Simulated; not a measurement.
Job for B(Cl)(OH)2(NH3) (BClH5NO2), SMILES N.OB(O)Cl (of its parts, which are bonded in the computed structure), neutral, multiplicity 1, CAM-B3LYP/def2-SVPD. Coordinates come from a PBE0-D3(BJ)/def2-SVP optimisation. One conformer was computed; it need not be the lowest.

Input:
```yaml
crystal:
  periodic: [false, false, false]
  atoms:
    - {symbol: B, position_ang: [-0.13894121, -0.39722500, 0.03934886]}
    - {symbol: Cl, position_ang: [-0.05871381, 1.50298709, 0.24159865]}
    - {symbol: O, position_ang: [0.11165461, -1.04316577, 1.26500234]}
    - {symbol: H, position_ang: [0.30789449, -0.39848428, 1.94923680]}
    - {symbol: O, position_ang: [-1.21169298, -0.87567480, -0.72755963]}
    - {symbol: H, position_ang: [-1.97039516, -1.03105338, -0.15878227]}
    - {symbol: N, position_ang: [1.13763830, -0.66105069, -0.97407255]}
    - {symbol: H, position_ang: [1.30080119, -1.66686040, -1.04753264]}
    - {symbol: H, position_ang: [1.97860096, -0.19900472, -0.62935914]}
    - {symbol: H, position_ang: [0.91277841, -0.29117330, -1.89851800]}
basis:
  gaussian:
    orbitals: def2-SVPD
hamiltonian:
  xc: {name: CAM-B3LYP}
```

Log of the run:

```
WARN dft: RAYON_NUM_THREADS=1 ignored (pool sized by the plan → 1); use --threads N
Functional definition: CAM-B3LYP
integrals: 0.10 GiB planned
1300 factors; their error is unknown
integrals: 0.13 GiB planned
527 factors; integrals over basis functions are off by at most 3.2e-5 eV
mean field: 0.94 GiB planned
mean field evaluation 1: about -18850.3383 eV, gradient 7.1e1 eV
mean field evaluation 2: about -18845.9144 eV, gradient 8.8e1 eV
mean field evaluation 4: about -18859.3049 eV, gradient 2.6e0 eV
mean field evaluation 8: about -18859.3199 eV, gradient 3.4e-2 eV
mean field evaluation 16: about -18859.3664 eV, gradient 4.3e-5 eV
mean field -18859.36641020 eV, -693.0689322370 hartree, gradient 4.3e-5 eV, S^2 0.000000; 0 other end points of the search recorded, 0 dependent functions left out
reference -18859.36654051 eV, -693.0689370261 hartree; 25, 25 occupied and 128, 128 virtual orbitals, 1300 factors
Total energy: -18859.36654051 eV, -693.0689370261 hartree
```

The calculation finished and met its thresholds.
